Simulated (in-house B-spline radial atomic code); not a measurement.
**Ionising Ra IV (Ra3+) with different functionals**

Computed with an all-electron radial atomic-structure program (B-spline basis): scalar-relativistic (spin-free X2C) Hamiltonian, Fermi nucleus of rms radius 5.7211 fm, spin-polarised at highest spin, spherical fractional occupations for the functionals, the average over the highest-spin determinants for Hartree-Fock. The ionisation energy is the difference of two self-consistent energies, [Xe] 4f14 5d10 6s2 6p5 → [Xe] 4f14 5d10 6s2 6p4, without Breit or QED terms; ε is the level of the shell that loses the electron (its least bound occupied spin orbital). There is no spin-orbit coupling in this Hamiltonian.

Hybrids are left out here: with spherical fractional occupations of an open shell their exact exchange keeps a self-interaction that integer-occupation calculations don't have.

| method | rung | ΔSCF (eV) | -ε(6p) (eV) |
| --- | --- | --- | --- |
| Hartree-Fock | Hartree-Fock | 42.76 | 43.26 |
| LDA VWN5 | LDA | 44.27 | 39.05 |
| LDA PW92 | LDA | 44.27 | 39.05 |
| LDA exchange-only | LDA | 42.60 | 37.47 |
| PBE | GGA | 43.86 | 38.72 |
| PBEsol | GGA | 43.94 | 38.79 |
| BLYP | GGA | 43.77 | 38.57 |
| RPBE | GGA | ? | ? |
| PW91 | GGA | 43.96 | 38.80 |
| BP86 | GGA | 44.04 | 38.87 |
| AM05 | GGA | 43.93 | 38.77 |
| OLYP | GGA | ? | ? |
| TPSS | meta-GGA | 43.87 | 38.77 |
| SCAN | meta-GGA | 43.93 | 38.99 |
| r2SCAN | meta-GGA | 43.94 | 38.96 |
| revTPSS | meta-GGA | 43.86 | 38.79 |

What does RPBE give?

ΔSCF 43.75 eV, and -ε(6p) = 38.64 eV.

What does OLYP give?

ΔSCF 43.71 eV, and -ε(6p) = 38.64 eV.

How do they compare with the NIST value?

NIST lists 41 eV ± 1.7 (tabulated theory, ground level to ground level). Errors run from +1.60 to +3.27 eV; all lie within about twice that uncertainty, so the table can't rank the methods. Hartree-Fock also lacks correlation.

Run times: 16 timed runs behind this needed 0.4 to 0.74 s of wall time each (median 0.46 s), on one thread (processor not recorded).
